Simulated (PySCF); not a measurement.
# Core binding energy against partial charge

Species: C4H5FSe.
Structure used (PBE0-D3(BJ)/def2-SVP), in Å, numbered top down from 1:
```xyz
11
C4H5FSe angstrom
F     -1.841   -1.447    0.109
C     -0.822   -0.593    0.037
C      0.450   -0.957    0.192
C      1.487    0.107    0.087
Se     0.512    1.784   -0.275
C     -1.193    0.826   -0.235
H      0.721   -1.997    0.390
H      2.198   -0.082   -0.733
H      2.066    0.220    1.018
H     -1.719    0.921   -1.198
H     -1.849    1.224    0.555
```

Binding energies: delta-SCF UKS SCAN, pcX-2 on the ionised atom, pcseg-1 elsewhere, spin-free X2C (PySCF 2.14.0). Charges: PBE0/pcSseg-1 ground-state density, for the ionised atom.

```tsv
atom	environment	C 1s (eV)	Mulliken (e)	IAO (e)	Hirshfeld (e)	ESP (e)
C3	alkene CH carbon	290.64	-0.216	-0.220	-0.085	-0.381
C4	sp3 carbon bound to selenium	291.36	-0.198	-0.359	-0.084	-0.106
C6	sp3 carbon bound to selenium	291.47	-0.245	-0.398	-0.098	-0.189
C2	vinylic C–F carbon	292.95	+0.236	+0.289	+0.080	+0.250
```

Question: How well does each charge scheme correlate with the binding energies over these sites?

Answer: ESP: r = 0.98, slope 3.6 eV per e; Mulliken: r = 0.91, slope 3.9 eV per e; Hirshfeld: r = 0.91, slope 10.4 eV per e; IAO: r = 0.81, slope 2.5 eV per e. ESP charges have the highest r, on only 4 points.

Question: The point-charge model writes a binding energy as kq + V + constant, with V the potential of the other atoms' charges at the site. What does it give with the Hirshfeld charges?

Answer: V = Σ 14.40 eV Å × q/r over all other atoms: +0.88 eV at C3, +0.91 eV at C4, +1.39 eV at C6, -1.65 eV at C2. Fitting binding energy − V to q gives k = 26.6 eV per e and leaves an rms residual of 0.27 eV, against 0.35 eV for the fit on q alone. The model has no term for differences in relaxation between sites.

Geometry: PBE0-D3(BJ)/def2-SVP; no solvent, vibrations or thermal averaging.

Of two timed runs behind this (inputs of 11 atoms), the shorter took 14 s of wall time and the longer 24 s, on one thread (processor not recorded). Among them: PBE0/pcSseg-1 NMR shielding, 14 s.
